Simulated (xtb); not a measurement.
Cl2CrO2, charge -1, doublet, geometry from GFN2-xTB (such geometries of metal compounds can be far from the true shape) (the multiplicity is a formal guess), atoms displaced at random by about 0.06 Å a coordinate; GFN2-xTB in xtb.

A correct input:

Input for xtb:
```
$ xtb mol.xyz --gfn 2 --chrg -1 --uhf 1 --ohess --json

# file mol.xyz
5

Cr     0.52632923    -0.09487170     0.23315337
O      1.53007371    -0.68847786    -0.85299121
O      0.69567838     0.15414200     1.61969136
Cl    -0.55263387     1.65607479    -0.77229645
Cl    -1.27385760    -1.33654503     0.17871255
```

It converges to -19.63942 Eh.

Edit:
```diff
-$ xtb mol.xyz --gfn 2 --chrg -1 --uhf 1 --ohess --json
+$ xtb mol.xyz --gfn 2 --chrg -1 --uhf 1 --ohess --iterations 3 --json
```

Question: What happens when this is run?

Answer: --iterations 3 is too few SCF cycles. The run doesn't converge: `-1- scf: Self consistent charge iterator did not converge`.

Edit:
```diff
-$ xtb mol.xyz --gfn 2 --chrg -1 --uhf 1 --ohess --json
+$ xtb mol.xyz --gfn 3 --chrg -1 --uhf 1 --ohess --json
```

Question: What happens when this is run?

Answer: --gfn 3 names no method. The program accepts it and gives the same energy as the correct input, -19.63942 Eh, so here the slip does no harm.

Edit:
```diff
-$ xtb mol.xyz --gfn 2 --chrg -1 --uhf 1 --ohess --json
+$ xtb mol.xyz --gfn 2 --chrg -1 --uhf 1 --ohess --gnf2 --json
```

Question: Predict the outcome of the edited job.

Answer: An option is misspelt. The program ignores the option; the run is otherwise unchanged.
